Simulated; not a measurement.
All-electron atom: Sm2+ in [Xe] 4f6.

Method: Dirac Kohn-Sham, PBEsol, spin-unpolarised, spherical densities, point nucleus; open shells are shared between the two j in proportion to 2j + 1; computed with a radial shooting solver on a logarithmic mesh with Libxc functionals.

Energy parts (eV):
part                      energy
total                 -283820.18
kinetic                307758.77
electron-nucleus      -694791.27
Hartree                109535.51
exchange-correlation    -6323.18

Orbitals (lengths in bohr, moments of r in powers of bohr):
| orbital | occ. | eigenvalue (eV) | <r> | small-component weight |
|---|---|---|---|---|
| 1s1/2 | 2 | -46627.26 | 0.02275 | 5.31e-02 |
| 2s1/2 | 2 | -7627.063 | 0.09651 | 1.17e-02 |
| 2p1/2 | 2 | -7230.469 | 0.08074 | 1.17e-02 |
| 2p3/2 | 4 | -6627.987 | 0.08737 | 1.09e-02 |
| 3s1/2 | 2 | -1681.065 | 0.2547 | 3.65e-03 |
| 3p1/2 | 2 | -1510.416 | 0.2443 | 3.60e-03 |
| 3p3/2 | 4 | -1388.440 | 0.2570 | 3.37e-03 |
| 3d3/2 | 4 | -1092.392 | 0.2287 | 3.25e-03 |
| 3d5/2 | 6 | -1065.890 | 0.2326 | 3.19e-03 |
| 4s1/2 | 2 | -344.3655 | 0.5793 | 1.15e-03 |
| 4p1/2 | 2 | -278.9713 | 0.5934 | 1.08e-03 |
| 4p3/2 | 4 | -252.1457 | 0.6225 | 9.99e-04 |
| 4d3/2 | 4 | -144.5517 | 0.6651 | 8.39e-04 |
| 4d5/2 | 6 | -139.7621 | 0.6756 | 8.18e-04 |
| 4f5/2 | 2.57143 | -16.0293 | 0.9833 | 4.41e-04 |
| 4f7/2 | 3.42857 | -15.4838 | 0.9995 | 4.32e-04 |
| 5s1/2 | 2 | -56.6035 | 1.408 | 2.41e-04 |
| 5p1/2 | 2 | -39.0515 | 1.584 | 1.90e-04 |
| 5p3/2 | 4 | -35.4671 | 1.675 | 1.70e-04 |

The highest occupied level is 4f7/2 at -15.484 eV. Summed over all electrons, <r^2> = 40.73 bohr^2, which gives a Langevin (diamagnetic) susceptibility term of -32.3 x 10^-6 cm^3/mol. For comparison, the ionisation energy in NIST's Atomic Spectra Database is 23.6 eV (semi-empirical). In exact Kohn-Sham theory the highest level is minus the ionisation energy, but local and semilocal functionals leave it too shallow, through self-interaction and a potential that decays too fast; potentials with the right tail come closer. The density falls to 0.001 e/bohr^3 at r = 3.52 bohr.

Run on one thread of a shared host, so times are rough (Arm Neoverse V2): 0.15 s of CPU time, 0.15 s wall, 14 iterations on 2541 mesh points.

Beside tabulated values, note that spin-unpolarised runs miss the spin-polarisation part of the exchange energy of open shells.
